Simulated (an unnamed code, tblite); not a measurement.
Species of one formula, C3H12GaP (singlet), each relaxed with PBE-D4/def2-SVP in the unnamed code.

The xTB rows come from tblite. LC-ωPBE has ω = 0.4 bohr⁻¹. Correlated methods freeze 17 core orbitals; core or outer-core shells of Ga are correlated, in sets that lack core-valence functions.

Other spin states weren't relaxed.

A: Ga(PH3)Me3 (C₃H₁₂GaP)

```xyz
17

C    -1.039   -0.783   -1.688
C     0.389   -1.619    1.332
C     1.897    0.722   -0.696
Ga    0.289   -0.381   -0.241
P    -1.109    1.511    0.942
H    -2.442    1.230    1.388
H    -1.420    2.734    0.261
H    -0.654    2.115    2.160
H    -0.626   -1.580   -2.342
H    -1.242    0.095   -2.336
H    -2.004   -1.157   -1.288
H     0.928   -2.542    1.027
H    -0.612   -1.935    1.692
H     0.948   -1.181    2.184
H     2.390    1.148    0.202
H     1.661    1.551   -1.395
H     2.646    0.074   -1.200
```

B: Ga(PMe3)H3 (C₃H₁₂GaP)

```xyz
17

C     0.644   -1.212   -1.230
C     1.321    1.283    0.085
C     0.151   -0.889    1.610
Ga   -2.228    0.862   -0.488
P     0.009   -0.004    0.003
H     1.658   -1.575   -0.968
H     0.669   -0.727   -2.225
H    -0.055   -2.070   -1.285
H     1.359    1.818   -0.884
H     1.055    2.016    0.872
H     2.316    0.845    0.306
H    -0.140   -0.200    2.427
H    -0.556   -1.742    1.612
H     1.181   -1.261    1.787
H    -3.063   -0.485   -0.332
H    -1.973    1.401   -1.965
H    -2.348    1.941    0.677
```

Task: Estimate which lies lowest at each level, and how far above it the others are (eV).

Result: 
```csv
level,A,B
GFN1-xTB,1.52,0.00
GFN2-xTB,1.34,0.00
HF/STO-3G,0.55,0.00
HF/def2-SVP,0.21,0.00
HF/def2-TZVP,0.32,0.00
PBE-D4/def2-SVP,0.30,0.00
PBE-D4/def2-TZVP,0.31,0.00
r2SCAN-D4/def2-TZVP,0.34,0.00
r2SCANh-D4/def2-TZVP,0.35,0.00
PBE0-D4/def2-SVP,0.31,0.00
PBE0-D4/def2-TZVP,0.35,0.00
BHLYP-D4/def2-TZVP,0.31,0.00
LC-ωPBE/def2-TZVP,0.35,0.00
MP2/def2-SVP,0.12,0.00
MP2/def2-TZVP,0.10,0.00
CCSD/def2-SVP,0.10,0.00
CCSD(T)/def2-SVP,0.12,0.00
```
Point groups (tolerance 0.1 Å): A not assigned, B C3.

Run times (inputs of 17 atoms), wall time on Arm Neoverse V1: PBE-D4/def2-TZVP single point in the unnamed code (2 runs), 3.9 to 4 s each on 4 threads; PBE0-D4/def2-TZVP single point in the unnamed code (2 runs), 5.5 to 6.5 s each on 4 threads; CCSD(T)/def2-SVP single point in the unnamed code (2 runs), 36 s each on 4 threads. The times give a sense of scale, and aren't a controlled comparison. The hosts were shared, so the times are rough. The unnamed code was a development build.
